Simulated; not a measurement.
Species: Po+. Configuration: [Hg] 6p3 (the NIST ground configuration). All-electron calculation, non-relativistic Kohn-Sham, TPSS, spin-polarised, spherical densities, point nucleus; open shells are filled with parallel spins first (spin-orbit coupling, left out, can overturn this in heavy ions); meta-GGA in the generalised Kohn-Sham scheme; relativity is left out, which matters for an element this heavy. Program: a radial shooting solver on a logarithmic mesh with Libxc functionals.

X-ray form factor f0, the Fourier transform of the density (f0(0) = 83):

sin(theta)/lambda (1/angstrom),f0 (electrons)
0.05,81.828
0.1,78.760
0.15,74.743
0.2,70.551
0.25,66.534
0.3,62.761
0.4,55.862
0.5,49.832
0.6,44.739
0.8,36.862
1,30.779
1.25,24.617
1.5,20.026
2,14.928

Run time: the run behind this took 0.23 s on one thread (processor not recorded).
